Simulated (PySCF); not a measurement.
Inner-shell spinors of the heavy atoms in NbS(NH2)3 ([NH2][Nb]([NH2])([NH2])=[S], H6N3NbS)

Geometry (Å), atoms numbered from 1 in this order:
```xyz
11

Nb    0.016    0.001    0.455
S     0.061    0.043    2.605
N     1.857   -0.036   -0.243
H     2.107   -0.081   -1.229
H     2.701   -0.022    0.322
N    -0.904    1.608   -0.216
H    -1.305    2.339    0.366
H    -1.034    1.845   -1.197
N    -0.943   -1.608   -0.157
H    -1.108   -1.861   -1.128
H    -1.350   -2.313    0.452
```

Level of theory for the core levels: PBE0/pcSseg-1 (x2c-TZVPall-2c with s functions decontracted on Nb), no solvent, finite nuclei, structure from PBE0-D3(BJ)/def2-SVP (PySCF 2.14.0).

Spinor energies are not binding energies: they lack relaxation and carry the functional's self-interaction error, while the splittings of deep shells compare well with spectra.

Task: List the spinor energies −ε of Nb1 between 25 eV and 9 keV with their spin–orbit splittings (2c X2C, spin–orbit coupling included (SNSO)).

Result: 
```json
{"shell": "2s", "−ε (eV)": "2659.0", "splitting (eV)": ""}
{"shell": "2p1/2", "−ε (eV)": "2438.1", "splitting (eV)": "95.60"}
{"shell": "2p3/2", "−ε (eV)": "2342.5", "splitting (eV)": ""}
{"shell": "3s", "−ε (eV)": "453.8", "splitting (eV)": ""}
{"shell": "3p1/2", "−ε (eV)": "370.3", "splitting (eV)": "15.71"}
{"shell": "3p3/2", "−ε (eV)": "354.6", "splitting (eV)": ""}
{"shell": "3d3/2", "−ε (eV)": "207.35", "splitting (eV)": "2.85"}
{"shell": "3d5/2", "−ε (eV)": "204.50", "splitting (eV)": ""}
{"shell": "4s", "−ε (eV)": "64.34", "splitting (eV)": ""}
{"shell": "4p1/2", "−ε (eV)": "40.61", "splitting (eV)": "2.13"}
{"shell": "4p3/2", "−ε (eV)": "38.48", "splitting (eV)": ""}
```

Timing: the PySCF run behind this (11 atoms in its input) took 2.3 min (wall time) on one thread of Intel Xeon Platinum 8488C, with a peak memory of 1.4 GiB. The host was shared with other jobs, which can slow a run.
